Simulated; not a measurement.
`N=C(N)Br` + HCl → `N=C(Cl)Br` + NH₃ at 298.15 K and 1 bar (substitution at a C–N bond).

Gas-phase electronic energies from the program, PBE0-D4/def2-TZVP geometries. CCSD(T)/CBS is the MP2 limit (def2-TZVPP, def2-QZVPP) plus CCSD(T) − MP2 in def2-TZVPP, frozen cores. This one scheme is used for every species. For Br outer-core shells are correlated without core-valence functions, which leaves a few kJ/mol of doubt a bond. Scalar relativity is left out up to krypton. Each species was taken in one conformer, which may not be the lowest.

```
    species  CCSD(T)/CBS energy (Eh)  H − E (kJ/mol)  S (J/(mol·K))
 `N=C(N)Br`              -2722.56390           141.3          300.4
        HCl               -460.38127            26.6          186.8
`N=C(Cl)Br`              -3126.42304            71.9          302.2
        NH₃                -56.50880           100.5          192.4
```

H − E and S are ideal-gas, rigid-rotor, harmonic terms from PBE0-D4/def2-TZVP, for one conformer and one mirror image of each species. 1 Eh = 2625.50 kJ/mol, R = 8.31446 J/(mol·K).

By hand: ΔE, ΔH, ΔS and ΔG.

ΔE = (-3126.42304) + (-56.50880) − (-2722.56390) − (-460.38127) = 0.01333 Eh = 35.0 kJ/mol. Δ(H − E) = 71.9 + 100.5 − 141.3 − 26.6 = 4.5, so ΔH = 39.5 kJ/mol. ΔS = 302.2 + 192.4 − 300.4 − 186.8 = 7.4 J/(mol·K). ΔG = 39.5 − 298.15 × (7.4)/1000 = 37.3 kJ/mol.

By hand: the equilibrium constant, and the temperature at which ΔG would vanish if ΔH and ΔS stayed fixed.

log₁₀ K = −ΔG/(RT ln 10) = -6.5. ΔG = 0 at ΔH/ΔS = 5338 K, far beyond where these terms or the molecules hold.

The number of gas molecules stays the same, so ΔS is small and ΔH decides. A doubt of 5 kJ/mol in ΔE shifts log₁₀ K by 0.9 here. Other conformers and mirror images would add mixing entropy, several J/(mol·K) or more a flexible species. These are equilibria of isolated gas molecules and say nothing of rates. Largest T1 diagnostic: 0.011 (customary marks: 0.02 for closed shells, 0.045 for open ones).

Wall times of runs on species here (2 to 7 atoms): PBE0-D4/def2-TZVPP single point (4 runs), 0.2 to 3.1 s each on 2 to 4 threads; CCSD(T)/def2-QZVPP single point (2 runs), 0.95 to 10 s each on 2 threads; PBE0-D4/def2-TZVP relaxation (4 runs), 0.65 to 30 s each on 2 to 4 threads; CCSD(T)/def2-TZVPP single point (4 runs), 0.25 to 43 s each on 2 to 4 threads; MP2/def2-QZVPP single point (2 runs), 9 to 17 s each on 2 to 4 threads; PBE0-D4/def2-TZVP vibrational analysis (4 runs), 1.5 to 56 s each on 2 to 4 threads. They ran on AMD EPYC 7R13 or Arm Neoverse V1 (where recorded). Some hosts were shared, so the times are rough. The program was a development build.
